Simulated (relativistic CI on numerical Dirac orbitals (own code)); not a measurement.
Calculated at this level of theory: Dirac-Coulomb-Breit CI, orbitals from a KLI potential per configuration, model QED (radiative potential, 1s self-energy scaled to tabulated hydrogen-like ionisation energies up to Z = 110 and extrapolated), unscaled Slater integrals (own radial code, finite nucleus).

The strongest absorption lines from the ground level of an ion, among the configurations computed and to levels below about 15100 eV (vacuum wavelength in nm, gf): 0.11155 (0.24), 0.13182 (0.066), 0.15663 (1.6), 0.16164 (0.18), 0.20756 (0.67), 0.31532 (1.1), 1.1117 (0.6), 2.7546 (0.016).

Problem. Which ion is it?
A. Mc XCVIII
B. Mc XCVI
C. Es LXXXII
D. Bh XC

Solution. A. Mc XCVIII has 18 electrons and the ground level 3s²3p⁶ ¹S0; the strongest line goes to 3s²3p⁵4d ¹P°1. The pattern of lines fixes the number of electrons, and along that sequence the line energies rise steadily with the charge (about as its square where n changes within one kind of shell, about linearly where n is kept but much faster in heavy ions where fine structure, which grows about as Z⁴, sets the gap, and irregularly where shells cross), which fixes Z. Configurations outside the model, such as inner-shell arrays, can give stronger lines. At this charge energies of transitions that change n are usually good to better than 1 %, and those within a shell (Δn = 0) to a few per cent.

LS names give the leading component of a level, which can be under half, so a name can repeat, a term be missing and a line seem to break the LS rules.

The calculation behind this needed 1.3 s (wall time) on one thread of Arm Neoverse V1. The host was shared, so the time is rough.
